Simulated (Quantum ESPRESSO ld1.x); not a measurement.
Fr V, configuration [Hg] 6p3.

Calculated with ld1.x of Quantum ESPRESSO 7.5: non-relativistic Kohn-Sham, PBE, spin-unpolarised, spherical densities, point nucleus; relativity is left out, which matters for an element this heavy.

Energy parts (eV):
part                      energy
total                  -611605.2
kinetic                 611475.8
electron-nucleus      -1449447.0
Hartree                 237167.1
exchange-correlation    -10801.1

Orbitals (lengths in bohr, moments of r in powers of bohr; r(max) is where P^2 peaks; r(90%) holds 90 % of the orbital's charge):
[
 {"orbital": "1s", "occ.": "2", "eigenvalue (eV)": "-89438.8", "<1/r>": "86.44", "r(max)": "0.012", "r(90%)": "0.0309"},
 {"orbital": "2s", "occ.": "2", "eigenvalue (eV)": "-15332.7", "<1/r>": "20.44", "r(max)": "0.063", "r(90%)": "0.112"},
 {"orbital": "2p", "occ.": "6", "eigenvalue (eV)": "-14802.9", "<1/r>": "20.49", "r(max)": "0.049", "r(90%)": "0.0992"},
 {"orbital": "3s", "occ.": "2", "eigenvalue (eV)": "-3795.35", "<1/r>": "8.002", "r(max)": "0.170", "r(90%)": "0.266"},
 {"orbital": "3p", "occ.": "6", "eigenvalue (eV)": "-3539.73", "<1/r>": "7.963", "r(max)": "0.160", "r(90%)": "0.258"},
 {"orbital": "3d", "occ.": "10", "eigenvalue (eV)": "-3062.43", "<1/r>": "7.907", "r(max)": "0.125", "r(90%)": "0.232"},
 {"orbital": "4s", "occ.": "2", "eigenvalue (eV)": "-935.001", "<1/r>": "3.575", "r(max)": "0.373", "r(90%)": "0.561"},
 {"orbital": "4p", "occ.": "6", "eigenvalue (eV)": "-819.814", "<1/r>": "3.495", "r(max)": "0.370", "r(90%)": "0.569"},
 {"orbital": "4d", "occ.": "10", "eigenvalue (eV)": "-606.020", "<1/r>": "3.333", "r(max)": "0.358", "r(90%)": "0.583"},
 {"orbital": "4f", "occ.": "14", "eigenvalue (eV)": "-312.673", "<1/r>": "3.065", "r(max)": "0.310", "r(90%)": "0.607"},
 {"orbital": "5s", "occ.": "2", "eigenvalue (eV)": "-216.363", "<1/r>": "1.601", "r(max)": "0.785", "r(90%)": "1.19"},
 {"orbital": "5p", "occ.": "6", "eigenvalue (eV)": "-174.408", "<1/r>": "1.507", "r(max)": "0.817", "r(90%)": "1.26"},
 {"orbital": "5d", "occ.": "10", "eigenvalue (eV)": "-102.975", "<1/r>": "1.289", "r(max)": "0.899", "r(90%)": "1.48"},
 {"orbital": "6s", "occ.": "2", "eigenvalue (eV)": "-58.0598", "<1/r>": "0.6876", "r(max)": "1.73", "r(90%)": "2.63"},
 {"orbital": "6p", "occ.": "3", "eigenvalue (eV)": "-46.4558", "<1/r>": "0.6160", "r(max)": "1.89", "r(90%)": "2.93"}
]

The highest occupied level is 6p at -46.456 eV. For comparison, the ionisation energy in NIST's Atomic Spectra Database is 50 eV (theoretical). In exact Kohn-Sham theory the highest level is minus the ionisation energy, but local and semilocal functionals leave it too shallow, through self-interaction and a potential that decays too fast; potentials with the right tail come closer. Virial ratio -V/T = 2.00021. Summed over all electrons, <r^2> = 46.82 bohr^2, which gives a Langevin (diamagnetic) susceptibility term of -37.1 x 10^-6 cm^3/mol.

Beside tabulated values, note that spin-unpolarised runs miss the spin-polarisation part of the exchange energy of open shells.

The calculation behind this took 0.94 s (wall time) on one thread (processor not recorded).
